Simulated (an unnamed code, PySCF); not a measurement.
Series B-XY, Y = chloro, computed as singlets and as triplets. All species are isolated molecules in the gas phase. One relaxed conformer stands for each flexible species; it need not be the lowest. Strings in code marks are SMILES.

Quantity: adiabatic spin-state energy, in kJ/mol. Levels without diffuse functions put anions too high. The triplet anions with high energies (hydroxy, amino) may be unbound against loss of an electron. Their values then depend on the basis set's diffuse functions and aren't converged spin-state energies, as levels 2 and 3 suggest.

Level 1: B3LYP-D3(BJ)/def2-TZVPD (PySCF)
Level 2: PBE-D3(BJ)/def2-TZVPD // B3LYP-D3(BJ)/def2-TZVPD (PySCF)
Level 3: PBE/aug-cc-pVTZ // B3LYP-D3(BJ)/def2-TZVPD (unnamed code)
Level 4: B3LYP/LANL2DZ // B3LYP-D3(BJ)/def2-TZVPD (PySCF)

```tsv
species	level 2	level 3	level 4
`S[B-]Cl`: multiplicity 3 minus multiplicity 1	73.8	74.3	78.3
`O[B-]Cl`: multiplicity 3 minus multiplicity 1	156.5	140.2	148.8
`B[B-]Cl`: multiplicity 3 minus multiplicity 1	43.4	46.6	35.60
`N[B-]Cl`: multiplicity 3 minus multiplicity 1	147.5	140.2	136.6
`Cl[B-]Cl`: multiplicity 3 minus multiplicity 1	95.4	94.6	107.6
```

**Question.** What does level 1 give for each?

**Answer.** 
- `S[B-]Cl`: multiplicity 3 minus multiplicity 1: 86.6
- `O[B-]Cl`: multiplicity 3 minus multiplicity 1: 170.9
- `B[B-]Cl`: multiplicity 3 minus multiplicity 1: 44.3
- `N[B-]Cl`: multiplicity 3 minus multiplicity 1: 161.3
- `Cl[B-]Cl`: multiplicity 3 minus multiplicity 1: 105.4
